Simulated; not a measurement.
Calculated with an electronic-structure code (gas phase, PBE0-D4/def2-TZVP geometries, no zero-point term in ΔE). CCSD(T)/CBS is the MP2 limit (def2-TZVPP, def2-QZVPP) plus CCSD(T) − MP2 in def2-TZVPP, frozen cores. This one scheme is used for every species. Functionals use def2-TZVPP. B3LYP here is the variant with VWN-RPA as its local correlation; programs differ in this.

Reaction (formal exchange of groups at a C–C bond): `C=C1CC(C#N)C1` + `[SiH3]Cl` → `N#C[SiH2]Cl` + `C=C1CCC1`

`C=C1CC(C#N)C1`:

Cartesian coordinates in Å:
```
C 0.484 -2.204 0.298
C 0.240 -0.926 0.073
C 0.867 0.359 0.556
C -0.461 1.076 0.181
C -0.371 2.335 -0.523
N -0.285 3.326 -1.101
C -0.868 -0.184 -0.636
H -0.151 -2.980 -0.112
H 1.328 -2.517 0.903
H 1.691 0.688 -0.083
H 1.180 0.419 1.599
H -1.101 1.199 1.057
H -0.664 -0.049 -1.701
H -1.890 -0.541 -0.510
```

`[SiH3]Cl`:

Cartesian coordinates in Å:
```
Si 0.003 0.116 -0.055
Cl -0.040 -1.738 0.828
H -0.471 1.116 0.928
H -0.887 0.094 -1.238
H 1.395 0.411 -0.463
```

`N#C[SiH2]Cl`:

Cartesian coordinates in Å:
```
N -1.815 1.187 -1.136
C -0.947 0.657 -0.595
Si 0.456 -0.163 0.278
Cl 0.160 -2.175 0.213
H 0.450 0.305 1.676
H 1.697 0.190 -0.437
```

`C=C1CCC1`:

Z-matrix (Å, degrees):
```
C
C 1 1.511
C 1 1.548 2 87.8
H 1 1.091 2 117.4 3 -120.7
H 1 1.094 2 111.9 3 112.8
C 2 1.321 1 133.9 3 157.5
C 2 1.511 1 91.6 3 -14.9
H 3 1.091 1 111.8 2 -98.5
H 3 1.090 1 117.1 2 134.7
H 6 1.085 2 121.3 1 5.1
H 6 1.085 2 121.4 1 -174.6
H 7 1.094 2 111.9 1 -97.9
H 7 1.092 2 117.4 1 135.7
```

```csv
level,ΔE (kJ/mol)
PBE-D4,-25.7
revPBE-D4,-27.0
BLYP-D4,-30.0
B3LYP,-30.1
MP2/def2-SVP,-26.0
HF/def2-TZVPP,-28.9
SCS-MP2/def2-TZVPP,-33.1
MP2/CBS(def2),-33.6
```

Q: What does CCSD(T)/CBS give? (Estimate.)

A: Computed: -33.0 kJ/mol. The listed levels differ from it by 7.3, 6.0, 3.0, 2.9, 7.0, 4.1, -0.1, -0.6 kJ/mol.

Largest T1 diagnostic among the species: 0.012.

Leaving LDA and LC-ωPBE aside and taking each functional with its dispersion term where it has one, the values, not all of them listed here, spread over 6.6 kJ/mol, from B2PLYP to PBE0-D4. LDA lies +9.1 kJ/mol from PBE without D4. At CCSD(T), def2-SVP lies +8.0 kJ/mol from the extrapolated value and def2-TZVPP +1.1 kJ/mol. In def2-TZVPP, CCSD(T) changes the Hartree–Fock value by −3.0 kJ/mol (the triples alone add +0.0 kJ/mol) and MP2 changes it by −3.5 kJ/mol.

CCSD(T)/CBS has its own doubt, a few kJ/mol and more with outer-core shells, so smaller differences from it don't rank the levels.

Wall-clock times of runs on species here (5 to 14 atoms): BLYP-D4/def2-TZVPP single point (4 runs), 0.9 to 1.8 s each on 2 to 4 threads, plus one NVIDIA H100 GPU for one of the runs; PBE-D4/def2-TZVPP single point (4 runs), 1.1 to 2.1 s each on 2 to 4 threads, plus one NVIDIA H100 GPU for one of the runs; PBE0-D4/def2-TZVP relaxation (4 runs), 5.5 to 50 s each on 2 to 4 threads, plus one NVIDIA H100 GPU for one of the runs; PBE0-D4/def2-TZVP vibrational analysis (4 runs), 13 s to 2.5 min each on 2 to 4 threads, plus one NVIDIA H100 GPU for one of the runs. They ran on AMD EPYC 7R13 or Intel Xeon Platinum 8375C (where recorded). Some hosts and some GPUs were shared, and the program was a development build.
